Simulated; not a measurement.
C32H16ClN8Sc⁻, that is ScCl phthalocyanine with one electron more. Total charge -1; doublet. Geometry r2SCAN-D4/def2-SVP, that of the neutral singlet; atoms count from 1.

```xyz
58

C    -3.7187    0.2720    5.4239
C    -4.6621   -0.4099    4.6279
C    -4.3514   -0.8258    3.3313
C    -3.0672   -0.5495    2.8555
C    -2.1228    0.1338    3.6523
C    -2.4382    0.5585    4.9454
C    -0.9164    0.2647    2.8452
N     0.1645    0.9185    3.2465
C     1.2276    1.1449    2.4879
N     1.4429    0.7150    1.1971
C     2.6257    1.2528    0.7388
N     3.1407    1.1480   -0.4778
C     2.5493    0.5325   -1.4918
N     1.3529   -0.1505   -1.4743
C     1.0495   -0.5518   -2.7568
N    -0.0522   -1.1607   -3.1718
C    -1.0927   -1.4359   -2.3984
N    -1.2148   -1.2072   -1.0453
C    -2.4903   -1.5441   -0.6490
N    -3.0281   -1.3910    0.5527
C    -2.4159   -0.8199    1.5802
N    -1.1249   -0.3412    1.6258
C    -3.2225   -2.0623   -1.7977
C    -4.5267   -2.5424   -1.9413
C    -4.9229   -2.9624   -3.2131
C    -4.0439   -2.8935   -4.3137
C    -2.7432   -2.4044   -4.1735
C    -2.3421   -1.9942   -2.8995
C     2.1292   -0.1474   -3.6482
C     2.3221   -0.3082   -5.0225
C     3.4895    0.2219   -5.5762
C     4.4331    0.9040   -4.7804
C     4.2361    1.0751   -3.4084
C     3.0739    0.5355   -2.8514
C     3.2336    2.0385    1.8050
C     4.4190    2.7754    1.8696
C     4.7044    3.4342    3.0677
C     3.8254    3.3656    4.1684
C     2.6349    2.6382    4.1012
C     2.3530    1.9708    2.9065
H    -4.0002    0.5819    6.4345
H    -5.6549   -0.6154    5.0385
H    -5.0758   -1.3514    2.7038
H    -1.7002    1.0908    5.5510
H    -5.2008   -2.5858   -1.0820
H    -5.9341   -3.3514   -3.3635
H    -4.3917   -3.2322   -5.2940
H    -2.0540   -2.3427   -5.0196
H     1.5814   -0.8348   -5.6298
H     3.6795    0.1095   -6.6475
H     5.3347    1.3059   -5.2516
H     4.9581    1.6057   -2.7823
H     5.0910    2.8239    1.0089
H     5.6277    4.0136    3.1596
H     4.0843    3.8954    5.0898
H     1.9430    2.5824    4.9456
Sc    0.4345   -0.9381    0.2892
Cl    1.3672   -2.9545    0.9115
```

Single mean-field runs in def2-SVP are fitted with def2-universal-jkfit.

Question: Estimate the Mulliken populations of the heavy atoms from the PBE0/def2-SVP orbitals of the program.

Answer: 
```
atom  charge (e)  spin (α − β)  d electrons
  C1       -0.03          0.06            –
  C2       -0.02         -0.03            –
  C3       -0.04          0.05            –
  C4        0.01         -0.04            –
  C5       -0.01          0.07            –
  C6       -0.04         -0.04            –
  C7        0.18         -0.04            –
  N8       -0.16          0.15            –
  C9        0.18         -0.04            –
 N10       -0.47          0.02            –
 C11        0.15          0.17            –
 N12       -0.12         -0.08            –
 C13        0.15          0.17            –
 N14       -0.47          0.02            –
 C15        0.18         -0.04            –
 N16       -0.16          0.15            –
 C17        0.18         -0.04            –
 N18       -0.47          0.02            –
 C19        0.15          0.17            –
 N20       -0.12         -0.08            –
 C21        0.15          0.17            –
 N22       -0.47          0.02            –
 C23        0.01         -0.04            –
 C24       -0.04          0.05            –
 C25       -0.02         -0.03            –
 C26       -0.03          0.06            –
 C27       -0.03         -0.04            –
 C28       -0.01          0.07            –
 C29       -0.01          0.07            –
 C30       -0.03         -0.04            –
 C31       -0.03          0.06            –
 C32       -0.02         -0.03            –
 C33       -0.04          0.05            –
 C34        0.01         -0.04            –
 C35        0.01         -0.04            –
 C36       -0.04          0.05            –
 C37       -0.02         -0.03            –
 C38       -0.03          0.06            –
 C39       -0.04         -0.04            –
 C40       -0.01          0.07            –
Sc57        0.97          0.01         1.15
Cl58       -0.36          0.00            –
```
Mulliken values depend strongly on the basis.

Question: Where does the spin sit?

Answer: Summed by element: C 0.76, N 0.24, H -0.01, Sc 0.01, Cl 0.00, of 1 unpaired in all. Largest on single atoms: C21 0.17, C13 0.17, C19 0.17.

Question: And the Mayer bond orders between heavy atoms (over 0.3, the first 40 of 53)?

Answer: N10–Sc57 0.54 (2.14 Å); N14–Sc57 0.54 (2.14 Å); N18–Sc57 0.54 (2.14 Å); N22–Sc57 0.54 (2.14 Å); Sc57–Cl58 1.12 (2.31 Å); C1–C2 1.33 (1.41 Å); C1–C6 1.40 (1.40 Å); C2–C3 1.41 (1.40 Å); C3–C4 1.35 (1.40 Å); C4–C5 1.33 (1.41 Å); C4–C21 1.07 (1.46 Å); C5–C6 1.36 (1.40 Å); C5–C7 1.05 (1.46 Å); C7–N8 1.54 (1.33 Å); C7–N22 1.24 (1.38 Å); N8–C9 1.54 (1.33 Å); C9–N10 1.24 (1.38 Å); C9–C40 1.05 (1.46 Å); N10–C11 1.15 (1.38 Å); C11–N12 1.56 (1.33 Å); C11–C35 1.07 (1.46 Å); N12–C13 1.56 (1.33 Å); C13–N14 1.15 (1.38 Å); C13–C34 1.07 (1.46 Å); N14–C15 1.24 (1.38 Å); C15–N16 1.54 (1.33 Å); C15–C29 1.05 (1.46 Å); N16–C17 1.54 (1.33 Å); C17–N18 1.23 (1.38 Å); C17–C28 1.05 (1.46 Å); N18–C19 1.15 (1.38 Å); C19–N20 1.56 (1.33 Å); C19–C23 1.07 (1.46 Å); N20–C21 1.56 (1.33 Å); C21–N22 1.15 (1.38 Å); C23–C24 1.35 (1.40 Å); C23–C28 1.33 (1.41 Å); C24–C25 1.41 (1.40 Å); C25–C26 1.33 (1.41 Å); C26–C27 1.40 (1.40 Å).
